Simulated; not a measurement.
Born–Oppenheimer molecular dynamics of C2H5FOSi (10 atoms, charge 0, multiplicity 1). It starts from a relaxed structure.

Level of theory: UHF/STO-3G.

```json
{"ensemble": "NVT, Nosé–Hoover chain", "time step": "0.5 fs", "steps asked": "400", "set temperature": "300 K", "thermostat": "time constant 100 fs, chain length 3 (defaults)", "seed": "25978"}
```

First frame:

```xyz
10
Properties=species:S:1:pos:R:3
O -1.352 1.532 0.519
C -0.516 0.832 1.201
C 0.474 -0.161 0.545
F 0.501 -1.335 1.301
Si 0.062 -0.475 -1.280
H -0.480 0.914 2.296
H 1.474 0.295 0.609
H -1.282 -0.920 -1.409
H 0.254 0.736 -2.001
H 0.947 -1.470 -1.779
```

Question: What does the run give?

Answer: All steps were run.

```json
{
  "steps done": "400",
  "time covered": "200 fs",
  "mean temperature over the second half": "223 K",
  "spread of the potential energy over the second half": "8.4 meV per atom",
  "mean potential energy of the second half above the start": "23.9 meV per atom"
}
```

The conserved energy stayed within 0.25 meV per atom of its start (net change 0.17 meV per atom), so the integration is sound. The mean temperature of the second half is 26 % below the set value. A run of 0.2 ps of so small a system gives no equilibrium averages. Limits of this set-up: minimal basis.

Question: What happens to the structure?

Answer: The same pairs are bonded in the first frame and the last. Pairs count as bonded within 1.25 times the sum of covalent radii (0.12 Å more for H–H). This is one draw of velocities; another would differ in detail.

Question: How do temperature and energy run in time?

Answer: 
```csv
time (fs),T (K),potential energy less start (eV),conserved less start (meV/atom)
0.0,300,0.000,0.00
6.5,97,0.211,0.12
13.0,123,0.185,0.10
19.5,211,0.095,0.09
26.0,113,0.200,0.17
32.5,97,0.218,0.08
39.0,202,0.113,0.09
45.5,186,0.136,0.08
52.0,115,0.213,0.06
58.5,174,0.159,0.14
65.0,208,0.132,0.10
71.5,82,0.270,0.15
78.0,154,0.202,0.14
84.5,291,0.071,0.04
91.0,112,0.269,0.13
97.5,215,0.169,0.09
104.0,290,0.107,0.10
110.5,138,0.277,0.19
117.0,138,0.284,0.17
123.5,306,0.122,0.14
130.0,179,0.266,0.14
136.5,183,0.266,0.09
143.0,309,0.146,0.12
149.5,252,0.216,0.12
156.0,111,0.367,0.17
162.5,291,0.188,0.20
169.0,258,0.230,0.14
175.5,126,0.372,0.15
182.0,312,0.183,0.13
188.5,304,0.199,0.08
195.0,179,0.335,0.18
```

Time of the run: 8.2 min on 1 thread of Arm Neoverse N1 (shared host), peak memory 0.09 GiB.
